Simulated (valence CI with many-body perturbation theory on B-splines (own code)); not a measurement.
# How close is CI+MBPT for W³⁺?

Level of theory: configuration interaction combined with many-body perturbation theory (CI+MBPT): three valence electrons over a frozen Dirac-Fock core [Xe] 4f14, a basis of 9 s, 9 p, 10 d, 8 f, 5 g, 3 h, 1 i functions for each j, with the one-electron correlation potential Σ1, the two-electron term Σ2, the three-electron term Σ3, Breit, model QED; selected CI, second order for the rest, scaled by the run's own slope (own B-spline code, finite nucleus).

Against 53 firmly paired measured levels this calculation errs by 1247 cm⁻¹ on average and by 2882 at most. With 11 doubtful pairs counted in, the figures over all 64 are 1259 and 2882. The measured levels come from a selection out of J. Phys. B 45, 035001 (2012).

Measured levels: measured levels as listed in J. Phys. B 45, 035001 (2012). Pairs share parity and J. Those of the first table are chosen by configuration, term and nearness in energy, which favours small differences. The measured values were transcribed from the pages of the source, so a misread entry can't be ruled out. Energies in cm⁻¹ above the measured ground level. The column for CI alone is blank where it has no clear partner. The last column marks doubtful pairs: "other name" where the computed level leads with another configuration or term.

Names give the largest LS component (configuration and term), which can be under half, so a name can repeat, a term be missing and a line seem to break the LS rules; names also repeat where a configuration has a term twice. Letters in brackets count levels of one name in rising energy.

| Computed label | Label in the source | Measured | Computed | Difference | CI alone, difference | Doubt |
| --- | --- | --- | --- | --- | --- | --- |
| 5d3 4F_3/2 | 5d3 4F | 0 | 0.0 | 0 | 0 |  |
| 5d3 4F_5/2 | 5d3 4F | 3537.5 | 3459.0 | -79 | -645 |  |
| 5d3 4F_7/2 | 5d3 4F | 6744.6 | 6672.3 | -72 | -1075 |  |
| 5d3 4F_9/2 | 5d3 4F | 9256.4 | 9251.6 | -5 | -1231 |  |
| 5d3 4P_3/2 [a] | 5d3 4P | 10220.6 | 10720.1 | +499 | -631 |  |
| 5d3 4P_1/2 | 5d3 4P | 11772.9 | 12247.4 | +474 | -715 |  |
| 5d3 2G_7/2 | 5d3 2G | 15260.9 | 15461.3 | +200 | -1277 |  |
| 5d3 2H_9/2 | 5d3 2H | 16204.9 | 16304.5 | +100 | -1096 |  |
| 5d3 4P_5/2 | 5d3 4P | 17189.9 | 17590.5 | +401 | -1035 |  |
| 5d3 2P_1/2 | 5d3 2P | 18364.8 | 18868.4 | +504 | -1927 |  |
| 5d3 4P_3/2 [b] | 5d3 2D | 18519.0 | 18984.1 | +465 | -1731 | other name |
| 5d3 2H_11/2 | 5d3 2H | 22223.1 | 22353.8 | +131 | -1272 |  |
| 5d3 2D_5/2 [a] | 5d3 2D | 22766.4 | 23382.4 | +616 | -2497 |  |
| 5d3 2G_9/2 | 5d3 2G | 24096.0 | 24231.2 | +135 | -2182 |  |
| 5d3 2P_3/2 | 5d3 2P | 25167.8 | 25739.8 | +572 | -3446 |  |
| 5d3 2F_5/2 | 5d3 2F | 27937.6 | 28757.3 | +820 | -2063 |  |
| 5d3 2F_7/2 | 5d3 2F | 28412.1 | 29172.6 | +761 | -1652 |  |
| 5d2 6s 4F_3/2 | 5d2 6s 4F | 32692.4 | 34178.4 | +1486 | -6778 |  |
| 5d2 6s 4F_5/2 | 5d2 6s 4F | 35093.8 | 36561.8 | +1468 | -6667 |  |
| 5d2 6s 4F_7/2 | 5d2 6s 4F | 39029.7 | 40475.3 | +1446 | -7683 |  |
| 5d2 6s 4F_9/2 | 5d2 6s 4F | 43224.4 | 44685.7 | +1461 | -8307 |  |
| 5d3 2D_5/2 [b] | 5d3 2D | 43286.6 | 44635.5 | +1349 |  |  |
| 5d3 2D_3/2 | 5d3 2D | 43741.5 | 45104.4 | +1363 | -2118 |  |
| 5d2 6s 4P_1/2 | 5d2 6s 4P | 45516.9 | 47537.4 | +2020 | -6722 |  |
| 5d2 6s 4P_3/2 | 5d2 6s 4P | 47679.6 | 49650.8 | +1971 | -7143 |  |
| 5d2 6s 4P_5/2 | 5d2 6s 2F | 49337.0 | 51103.8 | +1767 |  | other name |
| 5d2 6s 2D_3/2 | 5d2 6s 2D | 51860.4 | 53863.5 | +2003 | -7849 |  |
| 5d2 6s 2F_7/2 | 5d2 6s 2F | 52828.2 | 54520.2 | +1692 | -7680 |  |
| 5d2 6s 2D_5/2 | 5d2 6s 2D | 56415.5 | 58347.8 | +1932 | -8420 |  |
| 5d2 6s 2G_9/2 | 5d2 6s 2G | 57050.1 | 58909.3 | +1859 | -7550 |  |
| 5d2 6s 2G_7/2 | 5d2 6s 2G | 58372.5 | 60161.3 | +1789 | -7967 |  |
| 5d2 6s 2P_1/2 | 5d2 6s 2P | 59628.2 | 61834.1 | +2206 | -6850 |  |
| 5d2 6s 2P_3/2 | 5d2 6s 2P | 64681.0 | 66836.1 | +2155 | -7706 |  |
| 5d2 6s 2S_1/2 | 5d2 6s 2S | 77607.9 | 80489.8 | +2882 | -9931 |  |
| 5d2 6p 4G°_5/2 | 5d2(3F) 6p 4G° | 85290.0 | 86666.9 | +1377 | -11456 |  |
| 5d 6s2 2D_3/2 | 5d 6s2 2D | 87172.2 | 89922.8 | +2751 | -13068 |  |
| 5d2 6p 4F°_3/2 | 5d2(3F) 6p 4F° | 89893.1 | 91052.1 | +1159 | -10713 |  |
| 5d2 6p 4G°_7/2 | 5d2(3F) 6p 4G° | 92845.7 | 94132.3 | +1287 | -12174 |  |
| 5d2 6p 4F°_5/2 [a] | 5d2(3F) 6p 4F° | 94525.3 | 95712.1 | +1187 | -11659 |  |
| 5d 6s2 2D_5/2 | 5d 6s2 2D | 94725.1 | 97458.4 | +2733 | -13989 |  |
| 5d2 6p 4D°_1/2 [a] | 5d2(3P) 6p 4D° | 98463.7 | 99851.5 | +1388 | -10063 |  |
| 5d2 6p 4G°_9/2 [a] | 5d2(3F) 6p 4G° | 99028.3 | 100291.0 | +1263 | -12371 |  |
| 5d2 6p 4F°_7/2 | 5d2(3F) 6p 4F° | 100322.4 | 101481.5 | +1159 | -11824 |  |
| 5d2 6p 2S°_1/2 | 5d2(3P) 6p 2S° | 101275.4 | 102658.3 | +1383 | -10739 |  |
| 5d2 6p 2F°_7/2 [a] | 5d2(3F) 6p 2F° | 102867.6 | 103897.2 | +1030 | -11847 |  |
| 5d2 6p 4D°_5/2 [a] | 5d2(3F) 6p 4D° | 103216.5 | 104383.1 | +1167 | -11152 |  |
| 5d2 6p 4D°_1/2 [b] | 5d2(3F) 6p 4D° | 103682.4 | 105320.2 | +1638 | -11935 |  |
| 5d2 6p 4D°_3/2 [b] | 5d2(3P) 6p 4D° | 103952.5 | 105377.0 | +1424 | -10995 |  |
| 5d2 6p 2G°_7/2 [a] | 5d2(3F) 6p 2G° | 106730.4 | 107838.5 | +1108 | -12330 |  |
| 5d2 6p 2F°_5/2 [a] | 5d2(3F) 6p 2F° | 106754.4 | 107994.5 | +1240 | -12667 |  |
| 5d2 6p 4D°_3/2 [c] | 5d2(3F) 6p 4D° | 108922.3 | 110345.6 | +1423 | -12641 |  |
| 5d2 6p 4G°_11/2 | 5d2(3F) 6p 4G° | 109190.3 | 110400.9 | +1211 | -13678 |  |
| 5d2 6p 4S°_3/2 | 5d2(3P) 6p 4S° | 109882.3 | 111337.1 | +1455 | -11831 |  |
| 5d2 6p 2H°_9/2 | 5d2(1G) 6p 2H° | 110252.8 | 111571.2 | +1318 | -12141 |  |
| 5d2 6p 2F°_5/2 [b] | 5d2(1D) 6p 2F° | 110658.5 | 111894.2 | +1236 | -12013 |  |
| 5d2 6p 2G°_7/2 [b] | 5d2(3F) 6p 4D° | 111515.2 | 112591.5 | +1076 | -11442 | other name |
| 5d2 6p 2P°_1/2 | 5d2(3P) 6p 4P° | 112861.2 | 114396.7 | +1536 | -12216 | other name |
| 5d2 6p 4P°_3/2 | 5d2(3P) 6p 4P° | 113533.1 | 115230.4 | +1697 | -11972 |  |
| 5d2 6p 4D°_5/2 [b] | 5d2(3F) 6p 2D° | 113621.0 | 115052.8 | +1432 | -12841 | other name |

That pairing leaves over the measured levels of the next table. Their partners were chosen among the remaining computed levels of the same J and parity, by name and nearness together. Weight is the share of the computed level that has the source's configuration and term, or its configuration where the label shows no term; it is summed over the four largest components and can fall short. A dash means that none of the four has the name. "By name" means that the computed level leads with the source's configuration and term.

| Label in the source | J | Measured | Computed label | Computed | Difference | Weight % | Pairing |
| --- | --- | --- | --- | --- | --- | --- | --- |
| 5d2 6s 4P | 5/2 | 46087.6 | 5d2 6s 2F_5/2 | 47881.6 | +1794 | 22 | by weight and nearness; doubtful: the computed level leads with another term |
| 5d2(3P) 6p 4D° | 5/2 | 98691.8 | 5d2 6p 4F°_5/2 [b] | 99959.1 | +1267 | – | by nearness; doubtful: the computed level leads with another term |
| 5d2(1D) 6p 2D° | 3/2 | 99867.2 | 5d2 6p 4D°_3/2 [a] | 101757.9 | +1891 | 10 | by weight and nearness; doubtful: the computed level leads with another term; another computed level of its J and parity would differ by only +1334 |
| 5d2(3F) 6p 2D° | 3/2 | 100449.9 | 5d2 6p 2D°_3/2 | 101201.2 | +751 | 51 | by name; doubtful: several other levels of its configuration are doubtful pairs |
| 5d2(3F) 6p 4F° | 9/2 | 105263.4 | 5d2 6p 4G°_9/2 [b] | 106429.2 | +1166 | 22 | by weight and nearness; doubtful: the computed level leads with another term |
| 5d2(1G) 6p 2G° | 7/2 | 108872.0 | 5d2 6p 2F°_7/2 [b] | 110216.2 | +1344 | – | by nearness; doubtful: the computed level leads with another term |

Over the 53 firmly paired excited levels the mean absolute difference is 1247 cm⁻¹, the median 1318 and the largest 2882. With the 11 doubtful pairs counted in, the figures over all 64 excited levels of both tables are 1259, 1331 and 2882. For the 52 firmly paired levels that pair on every rung the mean is CI alone 7603, + Σ1 3424, + Σ2 1006, + Σ3 1120, + Breit 1104, + QED 1245. With the doubtful pairs counted in, it goes from 8093 with CI alone to 1240 with all terms.

The run behind this took 3.1 min (wall time) on one thread of Intel Xeon at 2.3 GHz. The host was shared with other jobs.
